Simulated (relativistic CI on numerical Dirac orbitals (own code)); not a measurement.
# Inner-shell lines of Pb67+

Computed by Dirac-Coulomb-Breit CI, KLI orbitals optimised for each configuration, model QED, valence Slater integrals scaled by 0.85 (own radial code, finite nucleus).

CI space (outside the closed core 1s2 2p6): 2s2 3s2 3p3, 2s 3s2 3p4, 2s 3s2 3p3 4p, 2s 3s 3p4 4p, 2s2 3s 3p4, 2s 3s 3p5. Levels of other configurations are missing.

The table holds the strongest lines. The upper levels have an inner-shell vacancy. Auger decay, open to those above the ionisation limit, is not computed, and radiative decays to configurations outside the model are missing too. Absolute energies can be off by a few tenths of a per cent, and at this charge the scaling can make term splittings too narrow, so close lines can change order. LS names give the leading component, which can be well under half, for lower levels too. Brackets number the levels in order of energy.

| E (eV) | Upper | Lower | A (s⁻¹) | gA (s⁻¹) |
| --- | --- | --- | --- | --- |
| 13006.6 | 2s 3s2 3p4 4P_5/2 [14] | 2s2 3s2 3p3 2D°_5/2 [3] | 4.24e+14 | 2.54e+15 |
| 13014.2 | 2s 3s2 3p4 2S_1/2 [16] | 2s2 3s2 3p3 2P°_1/2 [4] | 9.35e+14 | 1.87e+15 |
| 13014.3 | 2s 3s2 3p4 2P_3/2 [15] | 2s2 3s2 3p3 2D°_5/2 [3] | 7.67e+14 | 3.07e+15 |
| 13015.1 | 2s 3s2 3p4 2D_5/2 [19] | 2s2 3s2 3p3 2P°_3/2 [8] | 6.17e+14 | 3.70e+15 |
| 13018.2 | 2s 3s2 3p4 4P_5/2 [14] | 2s2 3s2 3p3 4S°_3/2 [2] | 4.93e+14 | 2.96e+15 |
| 13578.8 | 2s 3s 3p5 2P°_3/2 [22] | 2s2 3s 3p4 2S_1/2 [6] | 3.57e+14 | 1.43e+15 |
| 13589.8 | 2s 3s2 3p4 4P_5/2 [14] | 2s2 3s2 3p3 2P°_3/2 [1] | 1.96e+14 | 1.18e+15 |
| 13595.7 | 2s 3s2 3p4 2D_3/2 [20] | 2s2 3s2 3p3 2P°_1/2 [4] | 3.67e+14 | 1.47e+15 |
| 13597.5 | 2s 3s2 3p4 2P_3/2 [15] | 2s2 3s2 3p3 2P°_3/2 [1] | 1.12e+15 | 4.46e+15 |
| 13598.5 | 2s 3s 3p5 4P°_5/2 [21] | 2s2 3s 3p4 4P_5/2 [5] | 5.57e+14 | 3.34e+15 |
| 13606.5 | 2s 3s2 3p4 2D_5/2 [19] | 2s2 3s2 3p3 2D°_5/2 [3] | 5.42e+14 | 3.25e+15 |
| 13608.8 | 2s 3s2 3p4 4P_3/2 [17] | 2s2 3s2 3p3 4S°_3/2 [2] | 4.49e+14 | 1.80e+15 |
| 13612.1 | 2s 3s2 3p4 2D_3/2 [20] | 2s2 3s2 3p3 2D°_5/2 [3] | 7.60e+14 | 3.04e+15 |
| 13613.1 | 2s 3s 3p5 4P°_3/2 [27] | 2s2 3s 3p4 2D_5/2 [10] | 8.50e+14 | 3.40e+15 |
| 13613.8 | 2s 3s2 3p4 2S_1/2 [16] | 2s2 3s2 3p3 2P°_3/2 [1] | 5.67e+14 | 1.13e+15 |
| 13614.8 | 2s 3s2 3p4 2P_1/2 [18] | 2s2 3s2 3p3 4S°_3/2 [2] | 9.25e+14 | 1.85e+15 |
| 13617.7 | 2s 3s 3p5 2P°_3/2 [22] | 2s2 3s 3p4 4P_5/2 [5] | 8.32e+14 | 3.33e+15 |
| 16905.2 | 2s 3s 3p4 4p 4D°_7/2 [52] | 2s2 3s 3p4 4P_5/2 [5] | 2.19e+14 | 1.75e+15 |
| 16907.8 | 2s 3s 3p4 4p 4P°_3/2 [56] | 2s2 3s 3p4 2S_1/2 [6] | 2.21e+14 | 8.84e+14 |
| 16919.5 | 2s 3s2 3p3 4p 2D_5/2 [30] | 2s2 3s2 3p3 2P°_3/2 [1] | 2.30e+14 | 1.38e+15 |
| 16924.8 | 2s 3s 3p4 4p 4P°_3/2 [53] | 2s2 3s 3p4 4P_5/2 [5] | 2.03e+14 | 8.11e+14 |
| 16929.2 | 2s 3s2 3p3 4p 2F_7/2 [44] | 2s2 3s2 3p3 2D°_5/2 [3] | 2.31e+14 | 1.85e+15 |
| 16931.6 | 2s 3s2 3p3 4p 4D_3/2 [48] | 2s2 3s2 3p3 2P°_1/2 [4] | 2.34e+14 | 9.35e+14 |
| 16932.0 | 2s 3s2 3p3 4p 4P_5/2 [41] | 2s2 3s2 3p3 4S°_3/2 [2] | 1.85e+14 | 1.11e+15 |
| 17137.8 | 2s 3s 3p4 4p 4D°_7/2 [82] | 2s2 3s 3p4 4P_5/2 [5] | 1.07e+14 | 8.53e+14 |
| 17144.7 | 2s 3s 3p4 4p 4S°_3/2 [83] | 2s2 3s 3p4 4P_5/2 [5] | 2.26e+14 | 9.04e+14 |
| 17147.0 | 2s 3s 3p4 4p 2P°_3/2 [90] | 2s2 3s 3p4 2S_1/2 [6] | 2.06e+14 | 8.23e+14 |
| 17151.5 | 2s 3s 3p4 4p 4P°_5/2 [84] | 2s2 3s 3p4 4P_5/2 [5] | 3.03e+14 | 1.82e+15 |
| 17158.9 | 2s 3s 3p4 4p 4D°_7/2 [85] | 2s2 3s 3p4 4P_5/2 [5] | 1.91e+14 | 1.53e+15 |
| 17159.4 | 2s 3s2 3p3 4p 2D_5/2 [36] | 2s2 3s2 3p3 2P°_3/2 [1] | 3.28e+14 | 1.97e+15 |
| 17169.5 | 2s 3s2 3p3 4p 2P_3/2 [38] | 2s2 3s2 3p3 2P°_3/2 [1] | 2.14e+14 | 8.56e+14 |
| 17170.3 | 2s 3s2 3p3 4p 2D_5/2 [68] | 2s2 3s2 3p3 2D°_5/2 [3] | 2.59e+14 | 1.56e+15 |
| 17170.8 | 2s 3s2 3p3 4p 4P_3/2 [60] | 2s2 3s2 3p3 4S°_3/2 [2] | 2.87e+14 | 1.15e+15 |
| 17171.3 | 2s 3s2 3p3 4p 4P_5/2 [62] | 2s2 3s2 3p3 4S°_3/2 [2] | 2.18e+14 | 1.31e+15 |
| 17171.8 | 2s 3s2 3p3 4p 2F_7/2 [69] | 2s2 3s2 3p3 2D°_5/2 [3] | 2.39e+14 | 1.91e+15 |

Timing: the run behind this needed 0.57 s on one thread (processor not recorded).
